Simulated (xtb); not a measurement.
The xtb input:
```
$ xtb mol.xyz --gfn 2 --chrg -1 --uhf 1 --ohess --json

# file mol.xyz
10

C     -1.28830000     0.15540000    -0.46690000
S     -0.07740000    -1.06060000     0.22600000
C      1.37230000     0.08370000     0.10760000
O     -0.38780000    -1.16770000     1.65000000
H     -2.27000000    -0.30610000    -0.43540000
H     -1.01340000     0.37560000    -1.49180000
H     -1.28760000     1.05350000     0.14070000
H      1.16740000     0.98730000     0.67080000
H      2.22850000    -0.42740000     0.53590000
H      1.55620000     0.30630000    -0.93700000
```

Task: Predict the zero-point energy from GFN2-xTB (xtb).

Result: 45.0 kcal/mol, from the real modes only. The optimisation ended on a saddle point with two imaginary modes, so this isn't the value of a minimum.

Task: What total energy at the end of the optimisation does GFN2-xTB give?

Result: -29.470258 Ry

Task: Predict the harmonic frequencies (imaginary ones negative) from GFN2-xTB.

Result: -429, -26, 92, 162, 272, 343, 470, 589, 651, 699, 799, 1022, 1142, 1159, 1473, 1484, 1488, 1505, 2996, 3009, 3018, 3025, 3026, 3039 cm⁻¹
